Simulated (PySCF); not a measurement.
The numbers below are computed, except where a source is named.
# GeHClF

GeHClF is a small molecule (built as: Ge site whose three back bonds go to F, Cl, H), neutral, doublet. The structure was relaxed in the gas phase by PBE0-D3(BJ)/def2-SVP. No frequency run checks that it is a minimum.

SMILES: [F][GeH][Cl]

```csv
atom,x (Å),y (Å),z (Å)
Ge1,-0.253,-0.313,0.338
F2,-1.356,0.801,-0.419
Cl3,1.018,-1.065,-1.238
H4,0.618,0.546,1.309
```

EPR values by unrestricted B3LYP, IGLO-III on Cl F, def2-TZVP-core on Ge, pcH-1 on H (-core: s and p functions uncontracted, three tight s functions added).

Q: Predict g and the largest hyperfine couplings. Where does the spin sit?

A: g = 1.9936, 2.0026, 2.0124. The spin sits on Ge1 (65 %, bonded to 1 Cl + 1 F + 1 H) by Mulliken populations.
```tsv
atom	isotope	isotropic (MHz)	dipolar, principal values (MHz)
F2	19F	161.2	-156.6, -143.8, 300.4
Ge1	73Ge	-383.7	-50.9, 24.6, 26.3
H4	1H	333.9	-3.5, -0.7, 4.2
Cl3	35Cl	20.6	-28.7, -25.4, 54.1
```

Q: How do the isotropic couplings move with BHandHLYP?

A: F2 161.2 to 190.7 MHz, Ge1 -383.7 to -404.1 MHz, H4 333.9 to 327.7 MHz, Cl3 20.6 to 23.3 MHz.

Hyperfine couplings lack scalar relativity, which matters from Cu on.

Of two timed runs behind this (inputs of 4 atoms), the shorter took 69 s of wall time and the longer 72 s, on one thread of Intel Xeon Platinum 8259CL. The hosts were shared, so the times are rough.
